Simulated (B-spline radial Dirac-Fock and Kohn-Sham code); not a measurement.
**Bk³⁺: non-radiative channels of the 3p1/2 vacancy**

System: the Bk³⁺ ion, [Rn] 5f8, inside a Watson sphere of charge -3 and radius 1.8 Å (a model of the Madelung potential; inside it an electron's potential energy is raised by 24.0 eV).

Calculated with a radial atomic solver, using one-electron (LDA, Dirac) transition rates at Dirac-Fock energies. Kinetic energies are configuration averages from the vacuum level; the two-hole energies are estimated from single-hole states.

```
transition  kinetic energy (eV)  width (meV)  share (%)
   M2-M3N4                141.7          161        1.0
   M2-M4N2                158.0          850        5.5
   M2-M5N1                197.4          120        0.8
   M2-M3N5                200.1          314        2.0
   M2-M5N2                383.1          953        6.2
   M2-M4N3                476.9          488        3.2
   M2-M3N6                587.9          473        3.1
   M2-M3N7                604.4          372        2.4
   M2-M4N4                772.2          275        1.8
   M2-M4N5                828.3          494        3.2
   M2-M4N6               1219.8         2690       17.4
   M2-M4N7               1233.1         4250       27.6
   M2-M4O1               1347.4          210        1.4
   M2-M4O2               1425.4          175        1.1
   M2-M5N6               1443.0          156        1.0
   M2-M4O3               1505.4          115        0.7
   M2-M5O2               1650.9          147        1.0
   M2-M4O6               1760.8          132        0.9
   M2-M4O7               1762.4          216        1.4
   M2-N2N3               3273.0          157        1.0
   M2-N2N4               3572.3          163        1.1
   M2-N2N5               3623.4          251        1.6
   M2-N2N7               4026.9          169        1.1
   M2-N6N7               5083.3          177        1.2
```

Coster-Kronig rates are the weakest part of this model and often come out 1.5 to 2.5 times too large. The listed channels hold 88 % of the non-radiative rate. Summed by principal shells, of 15.4 eV in all: MMN 76.9 %, MMO 10.0 %, MNN 9.0 %, MNO 2.7 %, MMP 1.0 %, MNP 0.3 %.
